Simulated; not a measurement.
Consider the formal exchange of groups at the Si–Si bond: `O[SiH](O)[SiH2]Cl` + `C=CCI` → `C=C[SiH](O)O` + `Cl[SiH2]CI`.

Computed with an electronic-structure code on PBE0-D4/def2-TZVP structures; ΔE is electronic, products minus reactants. CCSD(T)/CBS is the MP2 limit (def2-TZVPP, def2-QZVPP) plus CCSD(T) − MP2 in def2-TZVPP, frozen cores. def2 core potentials past Kr. For I outer-core shells are correlated without core-valence functions, which leaves a few kJ/mol of doubt a bond. Each species was taken in one conformer, which may not be the lowest.

`O[SiH](O)[SiH2]Cl`:

```xyz
10

O     0.135    2.023   -0.168
Si    0.315    0.527    0.470
O     1.888    0.078    0.297
Si   -1.104   -0.884   -0.747
Cl   -0.714   -2.788   -0.018
H     0.684    2.733    0.170
H    -0.034    0.493    1.922
H     2.200   -0.669    0.811
H    -2.549   -0.616   -0.533
H    -0.821   -0.897   -2.204
```

`C=CCI`:

Z-matrix (Å, degrees):
```
C
C 1 1.475
I 1 2.166 2 111.0
H 1 1.087 2 112.9 3 -118.1
H 1 1.088 2 113.1 3 115.7
C 2 1.327 1 123.6 3 113.5
H 2 1.087 1 116.4 3 -66.8
H 6 1.085 2 121.4 1 -1.1
H 6 1.083 2 121.4 1 178.9
```

`C=C[SiH](O)O`:

Cartesian coordinates in Å:
```
C 0.872 0.746 -1.489
C 1.030 0.027 -0.381
Si -0.383 -0.645 0.606
O -1.733 -0.090 -0.154
O -0.298 -0.183 2.182
H 1.716 1.138 -2.050
H -0.116 0.969 -1.880
H 2.044 -0.171 -0.034
H -0.395 -2.125 0.691
H -2.578 -0.417 0.157
H -0.160 0.751 2.352
```

`Cl[SiH2]CI`:

Cartesian coordinates in Å:
```
Cl 1.153 -0.417 -2.089
Si 0.168 0.652 -0.645
C -0.091 -0.413 0.866
I -1.399 -2.047 0.440
H -1.132 1.104 -1.187
H 1.021 1.813 -0.286
H -0.559 0.154 1.671
H 0.840 -0.846 1.230
```

```tsv
species	CCSD(T)/CBS(def2) energy (Eh)
`O[SiH](O)[SiH2]Cl`	-1191.43769
`C=CCI`	-414.58546
`C=C[SiH](O)O`	-519.23191
`Cl[SiH2]CI`	-1086.81168
```

(1) Work out ΔE.

Largest T1 diagnostic among the species: 0.012.

## Answers

(1) ΔE = (-519.23191) + (-1086.81168) − (-1191.43769) − (-414.58546) = -0.02044 Eh = -53.7 kJ/mol.

The D4 term adds −3.1 kJ/mol with B3LYP and −1.4 kJ/mol with PBE0; it sums over pairs of atoms, weighted by their polarisabilities, and B3LYP, whose exchange is more repulsive, gets the larger term. From PBE to PBE0 (25 % exact exchange), in def2-TZVPP and without D4, ΔE moves by −6.3 kJ/mol.

B3LYP here is the variant with VWN-RPA as its local correlation; programs differ in this.

Wall times of runs on species here (8 to 11 atoms): PBE0-D4/def2-TZVPP single point (4 runs), 2.1 to 6 s each on 2 to 4 threads; PBE0-D4/def2-TZVP relaxation (4 runs), 18 to 29 s each on 2 to 4 threads, plus one NVIDIA H100 GPU for 2 of the runs; CCSD(T)/def2-QZVPP single point, 39 s on one NVIDIA H100 GPU, with 2 threads; PBE0-D4/def2-TZVP vibrational analysis, 2.1 min on 4 threads. They ran on various AMD EPYC, Arm Neoverse and Intel Xeon processors. The hosts and some GPUs were shared, so the times are rough. The program was a development build.
